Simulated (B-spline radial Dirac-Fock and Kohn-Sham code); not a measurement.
Method: Dirac-Fock orbitals of the configuration average with a finite nucleus. Computed with a radial atomic solver.

**Question.** This computed X-ray form factor belongs to an atom or ion in its tabulated ground configuration. Which?

| sin θ/λ (Å⁻¹) | f₀ |
| --- | --- |
| 0.1 | 33.875 |
| 0.15 | 33.720 |
| 0.45 | 31.631 |
| 0.5 | 31.122 |
| 0.9 | 26.196 |
| 1.4 | 20.080 |
| 1.6 | 18.061 |
| 1.8 | 16.299 |
| 2.5 | 11.556 |

**Answer.** Ir⁴³⁺, with 34 electrons in [Ar] 3d10 4s2 4p4. f₀ tends to the number of electrons as s goes to zero, which the first rows give only roughly, and the rate of fall reflects the nuclear charge, 77.

**Question.** This computed X-ray form factor belongs to an atom or ion in its tabulated ground configuration. Which?

```
sin θ/λ (Å⁻¹)     f₀
         0.05  9.000
         0.15  8.996
         0.35  8.979
         0.45  8.966
          0.7  8.918
          0.8  8.893
          1.4  8.678
          1.8  8.477
          2.5  8.029
```

**Answer.** Pu⁸⁵⁺, with 9 electrons in [He] 2s2 2p5. f₀ tends to the number of electrons as s goes to zero, which the first rows give only roughly, and the rate of fall reflects the nuclear charge, 94.

**Question.** This computed X-ray form factor belongs to an atom or ion in its tabulated ground configuration. Which?

```tsv
sin θ/λ (Å⁻¹)	f₀
0.07	31.929
0.12	31.791
0.2	31.426
0.29	30.816
0.69	26.321
0.82	24.562
0.98	22.409
1.16	20.119
2.79	7.737
```

**Answer.** Ho³⁵⁺, with 32 electrons in [Ar] 3d10 4s2 4p2. f₀ tends to the number of electrons as s goes to zero, which the first rows give only roughly, and the rate of fall reflects the nuclear charge, 67.

**Question.** This computed X-ray form factor belongs to an atom or ion in its tabulated ground configuration. Which?

```
sin θ/λ (Å⁻¹)      f₀
         0.05  34.954
         0.15  34.594
          0.2  34.285
          0.3  33.430
         0.35  32.896
          0.9  24.717
          1.8  14.469
          2.5   9.899
            5   4.403
```

**Answer.** Yb³⁵⁺, with 35 electrons in [Ar] 3d10 4s2 4p5. f₀ tends to the number of electrons as s goes to zero, which the first rows give only roughly, and the rate of fall reflects the nuclear charge, 70.

**Question.** This computed X-ray form factor belongs to an atom or ion in its tabulated ground configuration. Which?

```
sin θ/λ (Å⁻¹)     f₀
         0.35  4.987
         0.45  4.979
          0.6  4.962
          0.8  4.933
          1.1  4.875
          1.2  4.852
          1.4  4.800
          1.6  4.741
          1.8  4.677
```

**Answer.** Bi⁷⁸⁺, with 5 electrons in [He] 2s2 2p1. f₀ tends to the number of electrons as s goes to zero, which the first rows give only roughly, and the rate of fall reflects the nuclear charge, 83.
